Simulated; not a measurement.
Two structures of CH13FOSi4Zn, singlet, reached by relaxing down either side of one saddle point (PBE0-D4/def2-TZVP). Energies are electronic, without zero-point energy. Program: an electronic-structure code. Basis: def2-TZVPP and def2-QZVPP. Cores are frozen in the correlated methods. The 3s and 3p shells of Cu and Zn are frozen; filled d shells are correlated. Extrapolation: Hartree–Fock as exp(−7.88 √X), correlation as X^−2.97. First:

Zn1  (-0.499, 0.566, 2.257)
C2  (-1.383, 0.713, 3.957)
O3  (0.620, 0.436, 0.851)
Si4  (0.784, -0.120, -0.657)
Si5  (-0.595, 1.055, -2.165)
Si6  (0.137, -2.366, -0.903)
Si7  (2.976, 0.117, -1.458)
H8  (-2.273, 0.799, -0.168)
F9  (-2.447, 0.718, 0.752)
H10  (-2.003, -0.168, 4.131)
H11  (-0.667, 0.801, 4.775)
H12  (-2.031, 1.592, 3.961)
H13  (-0.614, 0.461, -3.528)
H14  (-0.291, 2.508, -2.267)
H15  (-2.036, 0.998, -1.708)
H16  (0.272, -2.793, -2.324)
H17  (-1.289, -2.540, -0.499)
H18  (0.964, -3.269, -0.055)
H19  (3.025, -0.355, -2.870)
H20  (3.414, 1.540, -1.424)
H21  (3.935, -0.692, -0.657)
(Å)

Second:

```xyz
21
angstrom
Zn -0.9943 1.8125 1.0215
C -1.2558 0.6656 3.6708
O -0.5626 0.2466 0.3456
Si 0.2603 -0.3545 -0.9414
Si -0.6644 0.3717 -2.9754
Si 0.2052 -2.6965 -0.8773
Si 2.5004 0.3530 -0.9236
H -1.6101 1.6929 3.5508
F -1.4532 3.3874 1.6082
H -1.6909 -0.0008 2.9231
H -0.1675 0.6275 3.6046
H -1.5595 0.3189 4.6583
H 0.1675 -0.0867 -4.1217
H -0.7179 1.8632 -2.9986
H -2.0530 -0.1345 -3.1598
H 0.9588 -3.2246 -2.0488
H -1.1924 -3.2052 -0.9447
H 0.8381 -3.2163 0.3661
H 3.2026 -0.0815 -2.1622
H 2.5515 1.8432 -0.8509
H 3.2370 -0.1819 0.2556
```

(1) Which bonds change from the first to the second?

(2) Give the saddle point's structure and its height above each. (Judge from chemistry; the value comes from the calculation.)

No T1 diagnostic of these runs exceeds 0.016.

Answers

(1) CH₁₂OSi₄Zn ([CH3][Zn][O][Si]([SiH3])([SiH3])[SiH3]) + HF → ZnSi₄H₉OF ([F][Zn][O][Si]([SiH3])([SiH3])[SiH3]) + CH₄; bonds formed: Zn1–F9, C2–H8; bonds broken: Zn1–C2, H8–F9.

(2) By the calculation: 22.31 kcal/mol above the first and 34.79 kcal/mol above the second (CCSD(T) at an estimated basis limit (MP2 extrapolated from triple and quadruple zeta, plus CCSD(T) − MP2 in triple zeta)).
Zn1  (-0.829, 0.768, 1.720)
C2  (-1.649, 1.088, 3.630)
O3  (0.387, -0.090, 0.750)
Si4  (0.702, -0.452, -0.815)
Si5  (-0.691, 0.683, -2.331)
Si6  (0.397, -2.748, -1.203)
Si7  (2.920, 0.092, -1.354)
H8  (-2.108, 1.754, 2.504)
F9  (-2.259, 2.142, 1.371)
H10  (-1.933, 0.059, 3.858)
H11  (-0.721, 1.344, 4.146)
H12  (-2.421, 1.717, 4.087)
H13  (-0.386, 0.243, -3.720)
H14  (-0.501, 2.159, -2.248)
H15  (-2.125, 0.390, -2.047)
H16  (0.689, -3.066, -2.629)
H17  (-1.009, -3.152, -0.915)
H18  (1.294, -3.572, -0.345)
H19  (3.184, -0.265, -2.776)
H20  (3.171, 1.551, -1.184)
H21  (3.888, -0.647, -0.497)
(Å)

Labels in which every atom is bracketed show which atoms are joined, not bond orders.

For scale, one of the runs: CCSD(T)/def2-TZVPP, 507 basis functions, launched by `dft run in.yaml --threads 4 --pin off --events-out ev --progress --plain --max-ram 66560MiB --backend cuda --devices 0, --max-vram 37GiB`. Time: 82 s of wall clock on 4 CPU threads of an AMD EPYC 7R13 and a share of one NVIDIA H100; the host was shared. Peak host memory: 1.4 GiB.
